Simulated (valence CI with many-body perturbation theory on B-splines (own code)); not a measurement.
Results of a calculation; reference values are marked as such.
# Sensitivity of CI+MBPT for Md XCVII

Level of theory: relativistic CI+MBPT: three valence electrons over a frozen Dirac-Fock core [He], a basis of 6 s, 6 p, 5 d, 3 f, 1 g functions for each j, with the one-electron correlation potential Σ1, the two-electron term Σ2, the three-electron term Σ3, Breit, model QED; selected CI, second order for the rest, scaled by the run's own slope (own B-spline code, finite nucleus).

The last digits are not significant, and no measured levels were compared; by estimate large intervals hold to a few tenths of a per cent, small ones and those within an open d or f shell to about a per cent.

The reference run has the lowest level (2s^2 2p1/2) J=1/2 and an ionisation energy of 40132.7 eV. Its largest variational space holds 3108 state functions.

Levels are named by their leading jj configuration (3d3/2^4 stands for four electrons in 3d with j = 3/2), which in mixed levels can hold well under half, so a name can repeat and another be missing. Letters in brackets count levels of one name in rising energy.

Changed runs:
A. lowest core n in screening and Σ2 1 → 3
B. core polarisation of operators on → off; factor on the speed of light 1 → 10; QED terms on → off
C. highest l with Σ1, explicit Σ2 and valence Breit (higher l get mean screening factors) 3 → 2
D. scale of Σ1 1 → 0 (bad on purpose)

Excitation energies of the reference run in eV, and shifts in cm⁻¹:

```tsv
Level	Reference	B	C	D
(2s 2p1/2^2) J=1/2	478	-2310810	+184	+5566
(2s^2 2p3/2) J=3/2	6541	-52413969	-49	-5143
(2s 2p1/2 2p3/2) J=3/2 [a]	6875	-53756839	-199	+363
(2s 2p1/2 2p3/2) J=5/2	6916	-53916768	+5.9	+376
(2s 2p1/2 2p3/2) J=3/2 [b]	7041	-53941894	+237	+368
(2s 2p1/2 2p3/2) J=1/2	7044	-53428313	+171	+370
(2p1/2^2 2p3/2) J=3/2	7525		+167	+5832
(2s 2p3/2^2) J=5/2	13438	-105491416	-120	-4887
(2s 2p3/2^2) J=1/2	13611	-106034450	+254	-4899
(2s 2p3/2^2) J=3/2	13613	-105996154	+234	-4892
(2p1/2 2p3/2^2) J=3/2	13983	-107299326	-83	+732
(2p1/2 2p3/2^2) J=5/2	14000	-107353417	+152	+736
Ionisation energy (eV)	40132.7	-7467.1	-0.038	-0.9
```

A blank means that the level has no clear partner in that run.

Run A: It gave no result: the setting left no core shell for the response of the core. The program said: "need at least one array to concatenate".

Time and hardware: 5 timed runs behind this (1 unconverged or failed) lasted 4.6 to 8.8 s of wall time each (median 5.6 s), on one thread of Arm Neoverse V1. The hosts were shared with other jobs.
